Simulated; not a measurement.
`[CH3][Ga]([F])[SiH3]` + `N=C(F)F` → `FC(F)=N[SiH3]` + `[CH3][GaH][F]`  (cleavage of the Si–Ga bond)

Gas-phase electronic energies from the program, PBE0-D4/def2-TZVP geometries. CCSD(T)/CBS is the MP2 limit (def2-TZVPP, def2-QZVPP) plus CCSD(T) − MP2 in def2-TZVPP, frozen cores. DFT in def2-TZVPP. For Ga outer-core shells are correlated without core-valence functions, which leaves a few kJ/mol of doubt a bond. Scalar relativity is left out up to krypton. One conformer a species, not always the lowest.

| level | ΔE (kcal/mol) |
| --- | --- |
| RPA@PBE/def2-TZVPP | -6.6 |
| MP2/def2-SVP | -7.2 |
| MP2/def2-TZVPP | -9.0 |
| HF/def2-QZVPP | -11.5 |

Question: What does CCSD(T)/CBS give? (Estimate.)

Answer: Computed: -6.7 kcal/mol. The listed levels differ from it by 0.1, -0.5, -2.3, -4.8 kcal/mol.

Largest T1 diagnostic among the species: 0.014.

Leaving LDA and LC-ωPBE aside and taking each functional with its dispersion term where it has one, the values, not all of them listed here, spread over 5.2 kcal/mol, from CAM-B3LYP-D4 to PBE-D4. LDA lies −1.5 kcal/mol from PBE without D4. At CCSD(T), def2-SVP lies +1.8 kcal/mol from the extrapolated value and def2-TZVPP +0.0 kcal/mol. From BLYP to BHLYP (50 % exact exchange), in def2-TZVPP and without D4, ΔE moves by −2.9 kcal/mol.

CCSD(T)/CBS has its own doubt, a few kJ/mol and more with outer-core shells, so smaller differences from it don't rank the levels.

Wall-clock times of runs on species here (5 to 10 atoms): LC-wPBE/def2-TZVPP single point (3 runs), 1.8 to 3.1 s each; CAM-B3LYP-D4/def2-TZVPP single point (4 runs), 2.1 to 3.7 s each; MP2/def2-QZVPP single point (4 runs), 8 to 22 s each; PBE0-D4/def2-TZVP vibrational analysis (4 runs), 39 s to 2.3 min each. They ran on 2 to 4 threads of Arm Neoverse N1 or Arm Neoverse V1 (where recorded). Some hosts were shared with other jobs. The program was a development build.
